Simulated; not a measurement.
Two members of one family (Series InX3), computed with an electronic-structure code in the gas phase; def2 core potentials for I, In, no spin–orbit coupling. The two geometries come from different levels. Binding counts from free atoms in the multiplicity of their measured ground term, without zero-point energy. The structures are stationary points that may keep the symmetry of their start.

First: InI3 (singlet, charge 0, PBE0-D4/def2-SVP geometry).

```xyz
4

In    0.000    0.000    0.000
I     0.576    1.314   -2.236
I     1.025    0.804    2.315
I    -1.601   -2.118   -0.079
```

```
               level  HOMO (eV)  LUMO (eV)  gap (eV)  binding per atom (eV)
    PBE-D4/def2-TZVP      -6.71      -3.86      2.85                   1.99
 revPBE-D4/def2-TZVP      -6.66      -3.76      2.90                   1.88
    PBE0-D4/def2-SVP      -7.80      -3.16      4.63                   1.95
r2SCAN0-D4/def2-TZVP      -8.05      -3.09      4.96                   1.95
  HSE06-D4/def2-TZVP      -7.46      -3.51      3.95                   1.98
```

Second: InH3 (singlet, charge 0, PBE0-D4/def2-TZVP geometry).

```tsv
atom	x (Å)	y (Å)	z (Å)
In1	-0.0001	0.0000	-0.0002
H2	0.0651	1.7169	0.1457
H3	-0.3479	-0.7231	-1.5260
H4	0.2829	-0.9938	1.3805
```

Task: Estimate how these quantities change from the first to the second (second minus first).

Result: 
```csv
level,Δ HOMO (eV),Δ LUMO (eV),Δ gap (eV),Δ binding per atom (eV)
PBE-D4/def2-TZVP,-0.28,1.21,1.50,-0.18
revPBE-D4/def2-TZVP,-0.31,1.22,1.53,-0.09
PBE0-D4/def2-SVP,-0.34,1.30,1.64,-0.14
r2SCAN0-D4/def2-TZVP,-0.31,1.41,1.72,-0.07
HSE06-D4/def2-TZVP,-0.31,1.26,1.56,-0.15
```

Timing: 16 timed runs behind this (inputs of 4 atoms) took 0.25 to 16 s of wall time each (median 2.7 s), on 2 to 4 threads of AMD EPYC 7R13 or Arm Neoverse V2. Of these: PBE0-D4/def2-SVP single point (2 runs), 0.25 to 2.6 s each on 2 to 4 threads; PBE0-D4/def2-SVP relaxation, 16 s on 2 threads. The times give a sense of scale, and aren't a controlled comparison. The hosts were shared with other jobs. The program was a development build.
